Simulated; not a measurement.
C₂H₆BClGe (`C[B]1[CH2][GeH]1[Cl]`), relaxed with RKS PBE-D4/def2-SVP in the Gaussian-basis code of the program from a rough embedded geometry. The force threshold is 0.03 eV/Å; the program also tests the step.

Charge 0, multiplicity 1.

Start:

```xyz
11

C     0.726    0.785    1.449
B     0.211    0.023    0.242
C     0.008   -1.301   -0.508
Ge   -0.819   -0.100   -1.680
Cl   -2.838    0.410   -1.308
H     0.205    0.463    2.424
H     0.492    1.891    1.355
H     1.788    0.654    1.608
H    -0.779   -1.956   -0.067
H     0.916   -1.752   -0.923
H     0.090    0.881   -2.592
```

```json
{"step": "1", "energy (eV)": "-71856.7860", "largest force (eV/Å)": "2.393", "largest move (Å)": "0.000"}
{"step": "2", "energy (eV)": "-71857.2178", "largest force (eV/Å)": "1.007", "largest move (Å)": "0.119"}
{"step": "3", "energy (eV)": "-71857.4727", "largest force (eV/Å)": "0.762", "largest move (Å)": "0.195"}
{"step": "4", "energy (eV)": "-71857.6343", "largest force (eV/Å)": "1.036", "largest move (Å)": "0.200"}
{"step": "5", "energy (eV)": "-71857.7883", "largest force (eV/Å)": "0.581", "largest move (Å)": "0.195"}
{"step": "6", "energy (eV)": "-71857.8923", "largest force (eV/Å)": "0.342", "largest move (Å)": "0.200"}
{"step": "7", "energy (eV)": "-71857.9708", "largest force (eV/Å)": "0.737", "largest move (Å)": "0.196"}
{"step": "8", "energy (eV)": "-71858.0641", "largest force (eV/Å)": "0.960", "largest move (Å)": "0.195"}
{"step": "9", "energy (eV)": "-71858.1288", "largest force (eV/Å)": "1.594", "largest move (Å)": "0.195"}
{"step": "10", "energy (eV)": "-71858.2248", "largest force (eV/Å)": "1.121", "largest move (Å)": "0.098"}
{"step": "11", "energy (eV)": "-71858.3068", "largest force (eV/Å)": "0.689", "largest move (Å)": "0.195"}
{"step": "12", "energy (eV)": "-71858.3306", "largest force (eV/Å)": "0.192", "largest move (Å)": "0.196"}
{"step": "13 (rejected)", "energy (eV)": "-71858.3261", "largest force (eV/Å)": "0.243", "largest move (Å)": "0.119"}
{"step": "14", "energy (eV)": "-71858.3378", "largest force (eV/Å)": "0.053", "largest move (Å)": "0.057"}
{"step": "15", "energy (eV)": "-71858.3415", "largest force (eV/Å)": "0.064", "largest move (Å)": "0.100"}
{"step": "16", "energy (eV)": "-71858.3442", "largest force (eV/Å)": "0.108", "largest move (Å)": "0.085"}
{"step": "17", "energy (eV)": "-71858.3475", "largest force (eV/Å)": "0.121", "largest move (Å)": "0.051"}
{"step": "18", "energy (eV)": "-71858.3477", "largest force (eV/Å)": "0.425", "largest move (Å)": "0.169"}
{"step": "19 (rejected)", "energy (eV)": "-71858.3431", "largest force (eV/Å)": "0.645", "largest move (Å)": "0.200"}
{"step": "20", "energy (eV)": "-71858.3640", "largest force (eV/Å)": "0.124", "largest move (Å)": "0.098"}
{"step": "21", "energy (eV)": "-71858.3701", "largest force (eV/Å)": "0.077", "largest move (Å)": "0.100"}
{"step": "22", "energy (eV)": "-71858.3727", "largest force (eV/Å)": "0.218", "largest move (Å)": "0.111"}
{"step": "23", "energy (eV)": "-71858.3764", "largest force (eV/Å)": "0.145", "largest move (Å)": "0.039"}
{"step": "24", "energy (eV)": "-71858.3771", "largest force (eV/Å)": "0.163", "largest move (Å)": "0.058"}
{"step": "25", "energy (eV)": "-71858.3789", "largest force (eV/Å)": "0.067", "largest move (Å)": "0.037"}
{"step": "26", "energy (eV)": "-71858.3795", "largest force (eV/Å)": "0.025", "largest move (Å)": "0.014"}
```

End:

```xyz
11

C     0.533    0.722    1.525
B     0.474   -0.034    0.160
C     0.267   -1.388   -0.373
Ge   -0.437    0.559   -1.542
Cl   -2.418    1.489   -1.346
H     0.500    0.015    2.381
H    -0.291    1.457    1.636
H     1.481    1.295    1.608
H    -0.088   -2.215    0.275
H     0.469   -1.736   -1.403
H    -0.490   -0.165   -2.921
```

Run time 40 s (4 threads of an Arm Neoverse V2 on a shared host); peak host memory 0.18 GiB.
